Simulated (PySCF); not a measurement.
Method: PBE-D3(BJ)/def2-TZVP // B3LYP-D3(BJ)/def2-TZVP in PySCF. All species are isolated molecules in the gas phase. One relaxed conformer stands for a flexible species; it need not be the lowest. Excitations are Tamm–Dancoff values on a coarser integration grid. The basis has no diffuse functions, so Rydberg states are missing or too high.

Reference species (SMILES): `CC(C#N)=O` (neutral, multiplicity 1).

| Quantity | Result |
|---|---|
| HOMO | -7.07 eV |
| T1 excitation (TDA) | 3.15 eV |

Changed species: `C(C(=O)C)=C` (C–C–C–O torsion 0°) (X = vinyl; the reference has X = cyano).

Question: What does the change do to the HOMO and T1 excitation (TDA)?

Answer: the HOMO rises by 1.36 eV, to -5.71 eV; the T1 excitation (TDA) falls by 0.37 eV, to 2.78 eV.
